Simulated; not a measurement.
Consider the formal exchange of groups at a W–N bond: `[CH3][W](=[NH])(=[NH])[NH2]` + CH₄ → `[CH3][W]([CH3])(=[NH])=[NH]` + NH₃.

Calculated with an electronic-structure code (gas phase, PBE0-D4/def2-TZVP geometries, no zero-point term in ΔE). CCSD(T)/CBS is the MP2 limit (def2-TZVPP, def2-QZVPP) plus CCSD(T) − MP2 in def2-TZVPP, frozen cores. This one scheme is used for every species. DFT in def2-TZVPP. Elements past krypton have def2 core potentials. For W outer-core shells are correlated without core-valence functions, which leaves a few kJ/mol of doubt a bond. One conformer a species, not always the lowest.

`[CH3][W](=[NH])(=[NH])[NH2]`:

```xyz
12

C    -0.879   -1.430    0.523
W     0.246    0.204   -0.251
N    -0.446    0.504   -1.835
N     1.910   -0.353   -0.218
N     0.010    1.752    0.914
H    -1.940   -1.168    0.563
H    -0.767   -2.314   -0.107
H    -0.532   -1.680    1.530
H    -0.457    0.567   -2.841
H     2.802   -0.618   -0.604
H    -0.629    2.506    0.713
H     0.682    2.029    1.613
```

CH₄:

Cartesian coordinates in Å:
```
C 0.000 0.000 0.000
H -1.066 -0.226 -0.015
H 0.480 -0.453 -0.867
H 0.444 -0.401 0.911
H 0.143 1.080 -0.028
```

`[CH3][W]([CH3])(=[NH])=[NH]`:

Z-matrix (Å, degrees):
```
C
W 1 2.122
H 1 1.096 2 109.3
H 1 1.092 2 113.1 3 120.2
H 1 1.096 2 109.3 3 -119.7
C 2 2.122 1 113.8 3 60.0
N 2 1.750 1 107.2 3 178.4
N 2 1.750 1 107.3 3 -58.5
H 6 1.096 2 109.3 1 59.9
H 6 1.092 2 113.1 1 -179.9
H 6 1.096 2 109.3 1 -59.8
H 7 1.008 2 153.8 1 118.7
H 8 1.008 2 153.9 1 -118.7
```

NH₃:

Z-matrix (Å, degrees):
```
N
H 1 1.013
H 1 1.013 2 107.1
H 1 1.013 2 107.1 3 -114.5
```

Q: Is it downhill or uphill in electronic energy at CCSD(T)/CBS, and by how much? (Best estimate.)

A: The calculation gave: Uphill: ΔE = +101.7 kJ/mol.

Q: What do these levels give: PBE0-D4, r2SCAN0-D4, PBE, revPBE, BLYP, CAM-B3LYP, RPA@PBE/def2-TZVPP, MP2/def2-SVP, SCS-MP2/def2-TZVPP, CCSD(T)/def2-TZVPP, HF/CBS(def2), MP2/CBS(def2)? (An estimate is asked.)

A: Computed: PBE0-D4 100.2, r2SCAN0-D4 102.5, PBE 100.5, revPBE 98.7, BLYP 106.2, CAM-B3LYP 109.3, RPA@PBE/def2-TZVPP 100.5, MP2/def2-SVP 113.0, SCS-MP2/def2-TZVPP 102.1, CCSD(T)/def2-TZVPP 101.7, HF/CBS(def2) 107.7, MP2/CBS(def2) 100.5 kJ/mol.

Q: What do rigid-rotor, harmonic-oscillator terms from PBE0-D4/def2-TZVP frequencies (298.15 K, 1 bar) make of the CCSD(T)/CBS value? (Estimate.)

A: The calculation gave: ΔZPE = -3.2 kJ/mol, ΔH = +100.1 kJ/mol, ΔS = 15 J/(mol·K), ΔG = +95.7 kJ/mol.

Largest T1 diagnostic among the species: 0.020, so the coupled-cluster value is less sure than usual.

In def2-TZVPP, CCSD(T) changes the Hartree–Fock value by −7.3 kJ/mol (the triples alone add +0.3 kJ/mol) and MP2 changes it by −8.6 kJ/mol. Leaving LDA and LC-ωPBE aside and taking each functional with its dispersion term where it has one, the values, not all of them listed here, spread over 9.0 kJ/mol, from HSE06-D4 to CAM-B3LYP-D4. LDA lies +3.6 kJ/mol from PBE without D4.

Wall times of runs on species here (4 to 13 atoms): PBE0-D4/def2-TZVPP single point (4 runs), 0.25 to 4.4 s each on 2 to 4 threads; LC-wPBE/def2-TZVPP single point (3 runs), 0.75 to 4.1 s each on 2 to 4 threads; r2SCAN0-D4/def2-TZVPP single point (4 runs), 0.5 to 8.5 s each on 2 to 4 threads; CCSD(T)/def2-SVP single point (4 runs), 0.2 to 25 s each on 2 to 4 threads; MP2/def2-QZVPP single point (2 runs), 26 to 39 s each on 4 threads; CCSD(T)/def2-TZVPP single point (4 runs), 0.55 s to 27 min each on 2 to 4 threads. They ran on AMD EPYC 7R13 or Arm Neoverse V2 (where recorded). Some hosts were shared, and the program was a development build.
